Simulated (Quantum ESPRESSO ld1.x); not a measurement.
Input (ld1.x (Quantum ESPRESSO 7.5)):

```
 &input
    atom='Pa',
    iswitch=1,
    rel=1,
    lsd=1,
    dft='SLA-VWN',
    config='1s1',
    verbosity='high',
    prefix='ld1',
    max_out_wfc=37,
    file_charge='ld1.rho',
 /
```

Standard output:

```
     Program LD1 v.7.5 starts

     --------------------------- All-electron run ----------------------------

     scalar relativistic calculation

     atomic number is 91.00
     dft =SLA-VWN   lsd =1 sic =0 latt =0  beta=0.20 tr2=1.0E-14
     Exchange-correlation= SLA-VWN
                           (   1   2   0   0   0   0   0)
     mesh =2141 r(mesh) = 100.39782 a.u. xmin = -8.00 dx = 0.00800
     1 Ry =  13.60569312 eV, c = 137.03599908

     n l     nl                  e(Ry)          e(Ha)          e(eV)
     1 0     1S 1( 1.00)   -9417.869425037   -4708.934712519-128136.6412695
     1 0     1S 2( 0.00)   -9338.406856082   -4669.203428041-127055.4979415

     final scf error:  6.6E-15 reached in  11 iterations

     Etot =   -9467.540655 Ry,   -4733.770327 Ha, -128812.452780 eV
     Total magnetization:    1.00 Bohr mag.

     Ekin =   12661.073823 Ry,    6330.536911 Ha,  172262.685041 eV
     Encl =  -22137.630597 Ry,  -11068.815299 Ha, -301197.808377 eV
     Eh   =      69.929088 Ry,      34.964544 Ha,     951.433705 eV
     Exc  =     -60.912968 Ry,     -30.456484 Ha,    -828.763150 eV

     normalization and overlap integrals

     s(1S/1S) =  1.000000  <r> =   0.0137  <r2> =    0.0003  r(max) =   0.0082
     s(1S/1S) =  1.000000  <r> =   0.0138  <r2> =    0.0003  r(max) =   0.0082

     ------------------------ End of All-electron run ------------------------
```

Run on one thread of a shared host, so times are rough (Intel(R) Xeon(R) Processor @ 2.60GHz): 0.52 s of CPU time, 0.54 s wall, 11 iterations on 2141 mesh points.
